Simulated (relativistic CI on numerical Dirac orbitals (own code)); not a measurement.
# Electric-dipole lines of Ra42+

These numbers are calculated, not measured: Dirac-Coulomb-Breit CI, separate exchange-only KLI orbitals for each configuration, a model potential for QED, unscaled Slater integrals (own radial code, finite nucleus).

Configurations in the expansion (outside the closed core [Ar] 3d10): 4s²4p⁶4d¹⁰, 4s²4p⁶4d⁹4f, 4s²4p⁵4d¹⁰4f, 4s4p⁶4d¹⁰4f, 4s²4p⁶4d⁹5s, 4s²4p⁶4d⁹5p, 4s²4p⁶4d⁹5d, 4s²4p⁵4d¹⁰5s, 4s²4p⁶4d⁹5f, 4s²4p⁵4d¹⁰5p, 4s²4p⁶4d⁹5g, 4s²4p⁶4d⁹6s, 4s²4p⁵4d¹⁰5d, 4s4p⁶4d¹⁰5s, 4s²4p⁶4d⁹6p, 4s²4p⁶4d⁹6d, 4s²4p⁵4d¹⁰5f, 4p⁶4d¹⁰4f², 4p⁶4d⁹4f³, 4p⁵4d¹⁰4f³, 4p⁶4d⁹4f²5s, 4p⁶4d⁹4f²5p, 4p⁶4d⁹4f²5d. Double excitations out of closed p, d and f shells are left out; levels of such configurations are missing from the list, as are those of other unlisted configurations, and high levels can miss mixing partners. These lack a partner that the ground configuration has and come out too high: 4s²4p⁵4d¹⁰5s, 4s²4p⁶4d⁹5f, 4s²4p⁵4d¹⁰5p, 4s²4p⁶4d⁹5g, 4s²4p⁶4d⁹6s.

| λ vac (nm) | Lower | Upper | A (s⁻¹) | E lower (eV) | E upper (eV) |
| --- | --- | --- | --- | --- | --- |
| 1.1296 | 4s²4p⁶4d¹⁰ ¹S0 [1] | 4s²4p⁶4d⁹5f ¹P°1 [92] | 2.79e+13 | 0.00 | 1097.55 |
| 1.1701 | 4s²4p⁶4d¹⁰ ¹S0 [1] | 4s²4p⁶4d⁹5f ¹P°1 [84] | 3.79e+13 | 0.00 | 1059.64 |
| 1.3819 | 4s²4p⁶4d⁹4f ³P°0 [2] | 4s²4p⁶4d⁹5g ³D1 [100] | 1.23e+13 | 258.92 | 1156.14 |
| 1.3842 | 4s²4p⁶4d⁹4f ³P°1 [3] | 4s²4p⁶4d⁹5g ³D2 [101] | 1.36e+13 | 262.84 | 1158.53 |
| 1.3845 | 4s²4p⁶4d⁹4f ³H°5 [4] | 4s²4p⁶4d⁹5g ³H5 [109] | 3.39e+12 | 268.12 | 1163.64 |
| 1.3870 | 4s²4p⁶4d⁹4f ³D°2 [5] | 4s²4p⁶4d⁹5g ¹F3 [107] | 6.21e+12 | 268.89 | 1162.77 |
| 1.3874 | 4s²4p⁶4d⁹4f ¹D°2 [15] | 4s²4p⁶4d⁹5g ³G3 [121] | 1.49e+13 | 311.99 | 1205.60 |
| 1.3879 | 4s²4p⁶4d⁹4f ³P°1 [3] | 4s²4p⁶4d⁹5g ³D1 [100] | 1.37e+13 | 262.84 | 1156.14 |
| 1.3880 | 4s²4p⁶4d⁹4f ³H°4 [14] | 4s²4p⁶4d⁹5g ³I5 [117] | 2.62e+13 | 309.49 | 1202.74 |
| 1.3896 | 4s²4p⁶4d⁹4f ³D°2 [5] | 4s²4p⁶4d⁹5g ³F3 [105] | 9.38e+12 | 268.89 | 1161.10 |
| 1.3903 | 4s²4p⁶4d⁹4f ³H°5 [4] | 4s²4p⁶4d⁹5g ³I6 [102] | 2.61e+13 | 268.12 | 1159.93 |
| 1.3923 | 4s²4p⁶4d⁹4f ³F°3 [6] | 4s²4p⁶4d⁹5g ³G4 [108] | 1.68e+13 | 272.59 | 1163.08 |
| 1.3929 | 4s²4p⁶4d⁹4f ³G°4 [7] | 4s²4p⁶4d⁹5g ³H5 [109] | 2.14e+13 | 273.50 | 1163.64 |
| 1.3936 | 4s²4p⁶4d⁹4f ³D°2 [5] | 4s²4p⁶4d⁹5g ³D2 [101] | 1.14e+13 | 268.89 | 1158.53 |
| 1.3937 | 4s²4p⁶4d⁹4f ³G°4 [7] | 4s²4p⁶4d⁹5g ³G4 [108] | 5.81e+12 | 273.50 | 1163.08 |
| 1.3947 | 4s²4p⁶4d⁹4f ³G°3 [16] | 4s²4p⁶4d⁹5g ¹G4 [123] | 1.41e+13 | 318.83 | 1207.79 |
| 1.3958 | 4s²4p⁶4d⁹4f ³G°3 [16] | 4s²4p⁶4d⁹5g ³G4 [122] | 9.48e+12 | 318.83 | 1207.08 |
| 1.4025 | 4s²4p⁶4d⁹4f ¹D°2 [9] | 4s²4p⁶4d⁹5g ¹F3 [107] | 1.33e+13 | 278.76 | 1162.77 |
| 1.4037 | 4s²4p⁶4d⁹4f ³D°2 [17] | 4s²4p⁶4d⁹5g ³D3 [118] | 1.75e+13 | 319.49 | 1202.78 |
| 1.4047 | 4s²4p⁶4d⁹4f ³H°6 [8] | 4s²4p⁶4d⁹5g ³I7 [103] | 2.69e+13 | 277.40 | 1160.06 |
| 1.4052 | 4s²4p⁶4d⁹4f ¹D°2 [9] | 4s²4p⁶4d⁹5g ³F3 [105] | 7.59e+12 | 278.76 | 1161.10 |
| 1.4066 | 4s²4p⁶4d⁹4f ³H°5 [18] | 4s²4p⁶4d⁹5g ³I6 [120] | 2.67e+13 | 323.21 | 1204.67 |
| 1.4082 | 4s²4p⁶4d⁹4f ³F°4 [10] | 4s²4p⁶4d⁹5g ³G5 [110] | 2.24e+13 | 283.91 | 1164.37 |
| 1.4089 | 4s²4p⁶4d⁹4f ³F°3 [19] | 4s²4p⁶4d⁹5g ³G4 [122] | 1.59e+13 | 327.08 | 1207.08 |
| 1.4092 | 4s²4p⁶4d⁹4f ³G°4 [20] | 4s²4p⁶4d⁹5g ³H5 [124] | 2.45e+13 | 328.24 | 1208.05 |
| 1.4107 | 4s²4p⁶4d⁹4f ³G°5 [11] | 4s²4p⁶4d⁹5g ³H6 [111] | 2.39e+13 | 286.21 | 1165.07 |
| 1.4115 | 4s²4p⁶4d⁹4f ³D°3 [12] | 4s²4p⁶4d⁹5g ¹G4 [112] | 2.01e+13 | 287.26 | 1165.63 |
| 1.4168 | 4s²4p⁶4d⁹4f ³D°1 [13] | 4s²4p⁶4d⁹5g ³F2 [113] | 1.57e+13 | 293.11 | 1168.21 |
| 2.6968 | 4s²4p⁶4d⁹4f ³H°5 [18] | 4s²4p⁵4d¹⁰4f ³G4 [41] | 4.41e+12 | 323.21 | 782.96 |
| 2.6999 | 4s²4p⁶4d⁹4f ³H°4 [14] | 4s²4p⁵4d¹⁰4f ³G3 [36] | 4.57e+12 | 309.49 | 768.71 |
| 3.3688 | 4s²4p⁵4d¹⁰4f ³G5 [26] | 4s4p⁶4d¹⁰4f ³F°4 [58] | 2.36e+12 | 564.86 | 932.89 |
| 3.3759 | 4s²4p⁵4d¹⁰4f ³G4 [24] | 4s4p⁶4d¹⁰4f ³F°3 [55] | 2.34e+12 | 555.95 | 923.22 |
| 3.4408 | 4s²4p⁶4d¹⁰ ¹S0 [1] | 4s²4p⁶4d⁹4f ¹P°1 [21] | 8.52e+12 | 0.00 | 360.33 |
| 4.2829 | 4s²4p⁶4d⁹4f ³F°4 [10] | 4s²4p⁵4d¹⁰4f ³F4 [28] | 5.77e+11 | 283.91 | 573.39 |
| 4.3075 | 4s²4p⁶4d⁹4f ³H°5 [4] | 4s²4p⁵4d¹⁰4f ³G4 [24] | 1.44e+12 | 268.12 | 555.95 |
| 4.3131 | 4s²4p⁶4d⁹4f ³H°6 [8] | 4s²4p⁵4d¹⁰4f ³G5 [26] | 1.39e+12 | 277.40 | 564.86 |
| 4.3173 | 4s²4p⁶4d⁹4f ³G°5 [11] | 4s²4p⁵4d¹⁰4f ³F4 [28] | 1.05e+12 | 286.21 | 573.39 |
| 4.3288 | 4s²4p⁶4d⁹4f ³G°4 [7] | 4s²4p⁵4d¹⁰4f ³F3 [25] | 1.14e+12 | 273.50 | 559.92 |
| 4.3824 | 4s²4p⁶4d⁹4f ³F°3 [6] | 4s²4p⁵4d¹⁰4f ³D2 [23] | 7.49e+11 | 272.59 | 555.51 |
| 6.5779 | 4s²4p⁶4d⁹5p ³F°2 [37] | 4s²4p⁶4d⁹5d ³G3 [67] | 8.08e+11 | 769.12 | 957.61 |
| 6.5988 | 4s²4p⁶4d⁹5p ³F°3 [35] | 4s²4p⁶4d⁹5d ³G4 [51] | 8.01e+11 | 727.00 | 914.89 |
| 8.2426 | 4s²4p⁶4d⁹5s ³D3 [30] | 4s²4p⁶4d⁹5p ³F°4 [42] | 4.00e+11 | 658.87 | 809.29 |
| 8.9394 | 4s²4p⁶4d⁹5d ³G4 [51] | 4s²4p⁶4d⁹5f ³H°5 [78] | 4.13e+11 | 914.89 | 1053.59 |
| 9.7962 | 4s²4p⁶4d⁹5d ³G5 [57] | 4s²4p⁶4d⁹5f ³H°6 [82] | 3.39e+11 | 931.06 | 1057.63 |
| 10.181 | 4s²4p⁶4d⁹5p ³F°4 [42] | 4s²4p⁶4d⁹5d ³G5 [57] | 2.86e+11 | 809.29 | 931.06 |

Terms are leading LS components. Brackets give the number of a level in order of energy, since labels repeat. The list gives strong lines, with weight on those to low levels, without lines whose two gauges differ by over a factor of 2.5, among the lowest 400 of 2658 levels, so that lines to higher ones, which can be the strongest, are missing. Levels whose partners in the same complex of configurations lie outside the list can be far off, and so can their lines. Rates are taken at the computed energies, electric ones in the length gauge.

At this charge energies of transitions that change n are usually good to better than 1 %, and those within a shell (Δn = 0) to a few per cent.

LS names give the leading component of a level, which can be under half, so a name can repeat, a term be missing and a line seem to break the LS rules.

Timing: the calculation behind this took 4.1 s of wall time on one thread of Arm Neoverse V1. The host was shared with other jobs.
